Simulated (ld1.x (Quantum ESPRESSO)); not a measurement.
**Transferability test, PAW potential for gallium (Ga)**

ld1.x (Quantum ESPRESSO) 7.5 input, shortened:

```
&input
   title='Ga', zed=31., rel=1, dft='PBE', iswitch=3,
   config='[Ar] 3d10 4s2 4p1'
 /
 &inputp
   pseudotype=3, lpaw=.true., tm=.true., lloc=-1, rcloc=0.60,
   nlcc=.true., new_core_ps=.true., rcore=0.35,
   which_augfun='BESSEL', rmatch_augfun=0.60
 /
6
4S  1  0   2.00   0.00  1.95  2.30  0.0
4S  1  0   0.00   0.35  1.95  2.30  0.0
4P  2  1   1.00   0.00  1.95  2.30  0.0
4P  2  1   0.00   0.50  1.95  2.30  0.0
3D  3  2  10.00   0.00  0.55  0.65  0.0
3D  3  2   0.00   2.55  0.55  0.65  0.0
 &test
   configts(1)='3d10 4s2 4p1'
 /
```

Energies are relative to the spin-unpolarised reference configuration 3d10 4s2 4p1; without spin polarisation the order of configurations can differ from experiment.

Its overlap operator is not positive definite in a basis up to 400 Ry (lowest eigenvalue s -1.06), so the file is unfit for use: the generalised eigenproblem breaks down once the basis is large enough, and its test numbers describe a broken file.

| valence configuration | charge | ΔE all-electron (eV) | error AE − PS (meV) |
| --- | --- | --- | --- |
| 3d10 4s2 4p0 | +1 | 5.688 | -1.0 |
| 3d10 4s1 4p0 | +2 | 26.816 | +598 |
| 3d10 4s0 4p0 | +3 | 58.088 | +3686 |
| 3d10 4s1 4p2 | 0 | 6.538 | +195 |
| 3d9 4s0 4p0 | +4 | 121.965 | +2479 |
| 3d10 4s2 4p1.3 | -0.3 | -0.534 | -0.4 |
| 3d10 4s1 4p1 | +1 | 13.060 | +279 |

Levels in the configuration 3d10 4s2 4p0:

| level | all-electron (eV) | pseudo (eV) |
| --- | --- | --- |
| 3d | -27.422 | -27.477 |
| 4s | -16.331 | -16.281 |

These tests converged, but a pseudo level misses the all-electron one widely, so the file describes the atom poorly there or has found another state: 3d10 4s0 4p0: empty 4s by 5.4 eV; 3d9 4s0 4p0: empty 4s by 5.7 eV.

Note: ghost state, extra bound levels that the all-electron valence spectrum of the same l lacks: p at -378.7 eV (s not tested). A true bound ghost makes a file unfit for plane-wave use.

Run time: the calculation behind this took 1.8 s of wall time on one thread (processor not recorded).
